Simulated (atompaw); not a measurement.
# astatine: one change to a PAW (atompaw) potential, before and after

atompaw 4.2.0.5 input, output lines left out:

```
At 85
GGA-PBE scalarrelativistic loggrid 2001 logderivrange -5 5 251
6 6 5 4 0 0
6 1 5
0 0 0
c
c
c
c
c
v
c
c
c
c
v
c
c
v
c
3
2.45 2.30 2.20 1.85
y
0.4
n
y
4.8
n
y
-2.55
n
y
0.3
y
2.9
n
custom polynom2 7 10 vanderbiltortho besselshape
bessel
0.90
0.90
2.45
2.45
2.45
2.45
1.90
1.90
```

Change: local potential bessel scheme, radius 2.00 bohr.

Cutoffs: the cutoffs (Ry, on a coarse ladder) from which the occupation-weighted sum of valence levels, in a spherical-Bessel basis at the reference potential, stays within 10 and 1 mRy of its value at 400 Ry; they do not see the model core or the augmentation charge, which bear on the density cutoff.

Task: What does the change do?

Result: The potential gets neither clearly harder nor softer (50 Ry and 90 Ry → 50 Ry and 90 Ry); both files keep a bound ghost (s).

```csv
quantity,base,changed
"cutoff, loose",50 Ry,50 Ry
"cutoff, tight",90 Ry,90 Ry
bound ghosts,s,s
s: phases at 2.45 bohr within 0.05 rad from the reference energy up to (Ry; the scan ends near 5),to the end of the scan,to the end of the scan
p: phases at 2.45 bohr within 0.05 rad from the reference energy up to (Ry; the scan ends near 5),to the end of the scan,to the end of the scan
d: phases at 2.45 bohr within 0.05 rad from the reference energy up to (Ry; the scan ends near 5),0.6,0.4
f: phases at 2.45 bohr within 0.05 rad from the reference energy up to (Ry; the scan ends near 5),4.8,to the end of the scan
lowest overlap eigenvalue by channel,"s 0.62, p 0.82, d 0.95, f 0.97","s 0.61, p 0.82, d 0.95, f 0.95"
```

Base: The 6s radius (0.90 bohr) lies inside the outermost node of the all-electron wave (0.93 bohr), which a nodeless pseudo-wave cannot match soundly. Changed file: The 6s radius (0.90 bohr) lies inside the outermost node of the all-electron wave (0.93 bohr), which a nodeless pseudo-wave cannot match soundly. A true bound ghost makes a file unfit for plane-wave use even where its test errors are small: the radial tests pick states by their node count and pass the ghost by. The cutoffs see the waves, projectors and local potential, not the compensation charge or the core.

Cost: of two timed runs behind this, the shorter took 16 s of wall time and the longer 17 s, on one thread (processor not recorded).
